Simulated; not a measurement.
Computed with an electronic-structure code on PBE0-D4/def2-TZVP structures; ΔE is electronic, products minus reactants. CBS: MP2 limit from def2 TZ/QZ plus the TZ coupled-cluster correction, frozen cores. This one scheme is used for every species. DFT in def2-TZVPP. For Se outer-core shells are correlated without core-valence functions, which leaves a few kJ/mol of doubt a bond. Scalar relativity is left out up to krypton. One conformer a species, not always the lowest.

Consider the ligand exchange at the Se–C bond: `C[Se][SiH3]` + `C[SeH]` → `C[Se][Se][SiH3]` + CH₄.

Task: Is it downhill or uphill in electronic energy at CCSD(T)/CBS, and by how much? (An estimate is asked.)

Result: the program gave: Downhill: ΔE = -74.9 kJ/mol.

Task: What do these levels give: PBE0-D4, B2PLYP, BLYP, r2SCANh, CCSD(T)/def2-TZVPP, SCS-MP2/def2-QZVPP? (Best estimate.)

Result: the program gave: PBE0-D4 -77.8, B2PLYP -73.1, BLYP -75.0, r2SCANh -75.8, CCSD(T)/def2-TZVPP -67.9, SCS-MP2/def2-QZVPP -72.9 kJ/mol.

Largest T1 diagnostic among the species: 0.010.

Leaving LDA and LC-ωPBE aside and taking each functional with its dispersion term where it has one, the values, not all of them listed here, spread over 14.3 kJ/mol, from BLYP-D4 to ωB97X-V. From BLYP to BHLYP (50 % exact exchange), in def2-TZVPP and without D4, ΔE moves by +4.8 kJ/mol.

Wall times of runs on species here (5 to 10 atoms): BLYP-D4/def2-TZVPP single point (4 runs), 0.25 to 4.4 s each on 2 to 4 threads; CCSD(T)/def2-QZVPP single point, 4.8 s on 2 threads; PBE0-D4/def2-TZVP relaxation (4 runs), 0.85 to 38 s each on 2 to 4 threads; PBE0-D4/def2-TZVP vibrational analysis (4 runs), 1.7 s to 4 min each on 2 to 4 threads. The processor wasn't recorded. The program was a development build.
